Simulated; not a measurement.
Reactions of `C=N[SiH](N)Cl`.

Gas-phase electronic energies from the program, PBE0-D4/def2-TZVP geometries. CCSD(T)/CBS adds triple-zeta CCSD(T) − MP2 to the extrapolated MP2 energy (def2 sets, frozen cores). This one scheme is used for every species. Elements past krypton have def2 core potentials. For Ge, Na, Sb, Se outer-core shells are correlated without core-valence functions, which leaves a few kJ/mol of doubt a bond. Scalar relativity is left out up to krypton. One conformer a species, not always the lowest.

Q: Order these by ΔE at CCSD(T)/CBS, lowest first. (An estimate is asked.)
A. `C=N[SiH](N)Cl` → `N[Si]Cl` + `C=N`
B. `C=N[SiH](N)Cl` + SiH₄ → `C=N[SiH]([SiH3])Cl` + NH₃
C. `C=N[SiH](N)Cl` + `[OH][Na]` → `C=N[SiH](N)O` + `[Na][Cl]`
D. `C=N[SiH](N)Cl` + `CSB(F)F` → `CS[SiH](N)Cl` + `C=NB(F)F`
E. `C=N[SiH](N)Cl` + `N[SiH](O)[SbH2]` → `N[Si@H](Cl)[Si@@H](N)O` + `C=[N][SbH2]`
F. `C=N[SiH](N)Cl` + `NC[SeH]` → `N[SiH](N)Cl` + `C=NC[SeH]`
G. `C=N[SiH](N)Cl` + H₂ → `C=N[SiH2]Cl` + NH₃
H. `C=N[SiH](N)Cl` + `[NH2][GeH2][OH]` → `[NH2][GeH2][O][SiH](N)Cl` + `C=N`

A: C (-147.4 kJ/mol), H (-91.5 kJ/mol), F (-47.1 kJ/mol), D (-12.0 kJ/mol), G (+43.1 kJ/mol), B (+63.7 kJ/mol), E (+106.3 kJ/mol), A (+176.5 kJ/mol).

Largest T1 diagnostic: 0.015, for `C=[N][SbH2]`.

Wall times of runs on species here: PBE0-D4/def2-TZVP vibrational analysis (18 runs), 0.15 s to 2.6 min each. They ran on 2 to 4 threads of various AMD EPYC and Arm Neoverse processors (where recorded), plus one NVIDIA H100 GPU for one of the runs. Some shared hosts and GPUs; development build.
